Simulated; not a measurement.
Consider the formal exchange of groups at the Si–Sb bond: `B[SiH2][SbH][CH3]` + `N=CO` → `B[SiH2]C=N` + `[CH3][SbH][OH]`.

Gas-phase electronic energies from the program, PBE0-D4/def2-TZVP geometries. CCSD(T)/CBS is the MP2 limit (def2-TZVPP, def2-QZVPP) plus CCSD(T) − MP2 in def2-TZVPP, frozen cores. This one scheme is used for every species. Functionals use def2-TZVPP. Elements past krypton have def2 core potentials. For Sb outer-core shells are correlated without core-valence functions, which leaves a few kJ/mol of doubt a bond. One conformer a species, not always the lowest. Close contacts that the SMILES don't draw, and that count in the energies: H···B 1.38 Å in `B[SiH2][SbH][CH3]`.

| species | CAM-B3LYP energy (Eh) |
| --- | --- |
| `B[SiH2][SbH][CH3]` | -597.45869 |
| `N=CO` | -169.88196 |
| `B[SiH2]C=N` | -410.72728 |
| `[CH3][SbH][OH]` | -356.58635 |

(1) Work out ΔE.

(2) What do rigid-rotor, harmonic-oscillator terms from PBE0-D4/def2-TZVP frequencies (298.15 K, 1 bar) make of the CCSD(T)/CBS value? (An estimate is asked.)

Largest T1 diagnostic among the species: 0.014.

Results:

(1) ΔE = (-410.72728) + (-356.58635) − (-597.45869) − (-169.88196) = 0.02702 Eh = +0.74 eV. CCSD(T)/CBS gives +0.86 eV.

(2) Computed: ΔZPE = -0.13 eV, ΔH = +0.77 eV, ΔS = 36 J/(mol·K), ΔG = +0.66 eV.

The D4 term adds +0.10 eV with B3LYP and +0.05 eV with PBE0; it sums over pairs of atoms, weighted by their polarisabilities, and B3LYP, whose exchange is more repulsive, gets the larger term. In def2-TZVPP, CCSD(T) changes the Hartree–Fock value by +0.75 eV (the triples alone add +0.13 eV) and MP2 changes it by +0.93 eV.

B3LYP here is the variant with VWN-RPA as its local correlation; programs differ in this.

Wall-clock times of runs on species here (6 to 12 atoms): PBE0-D4/def2-TZVPP single point (4 runs), 0.85 to 3.6 s each on 2 to 4 threads; PBE0-D4/def2-TZVP relaxation (4 runs), 8 to 77 s each on 2 to 4 threads; CCSD(T)/def2-TZVPP single point (4 runs), 8 s to 4.1 min each on 2 to 4 threads; CCSD(T)/def2-QZVPP single point, 9.2 min on 2 threads. They ran on Arm Neoverse V1 or Arm Neoverse V2. The hosts were shared, so the times are rough. The program was a development build.
